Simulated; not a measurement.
Reaction (cleavage of the Si–Si bond): `B[SiH](C)[SiH3]` + `[NH2][In]([OH])[SH]` → `[NH2][In]([SH])[O][SiH3]` + `B[SiH2]C`

Gas-phase electronic energies from the program, PBE0-D4/def2-TZVP geometries. CCSD(T)/CBS adds triple-zeta CCSD(T) − MP2 to the extrapolated MP2 energy (def2 sets, frozen cores). Functionals use def2-TZVPP. def2 core potentials past Kr. For In outer-core shells are correlated without core-valence functions, which leaves a few kJ/mol of doubt a bond. One conformer a species, not always the lowest.

(1) Is it downhill or uphill in electronic energy at CCSD(T)/CBS, and by how much? (An estimate is asked.)

(2) What do these levels give: revPBE, BLYP, PBE0, HF/def2-TZVPP, MP2/def2-TZVPP, SCS-MP2/def2-QZVPP? (An estimate is asked.)

Largest T1 diagnostic among the species: 0.015.

## Answers

(1) The program gave: Downhill: ΔE = -99.0 kJ/mol.

(2) The calculation gave: revPBE -65.6, BLYP -87.9, PBE0 -78.7, HF/def2-TZVPP -133.6, MP2/def2-TZVPP -105.0, SCS-MP2/def2-QZVPP -112.3 kJ/mol.

Leaving LDA and LC-ωPBE aside and taking each functional with its dispersion term where it has one, the values, not all of them listed here, spread over 46.4 kJ/mol, from BHLYP-D4 to revPBE-D4. From r2SCAN to r2SCAN0 (25 % exact exchange), in def2-TZVPP and without D4, ΔE moves by −6.4 kJ/mol.

Wall-clock times of runs on species here (8 to 13 atoms): revPBE-D4/def2-TZVPP single point (4 runs), 1.4 to 9.6 s each; PBE0-D4/def2-TZVP vibrational analysis (3 runs), 82 s to 2.6 min each. They ran on 2 to 4 threads of various AMD EPYC and Arm Neoverse processors (where recorded). Some hosts were shared, so the times are rough. The program was a development build.
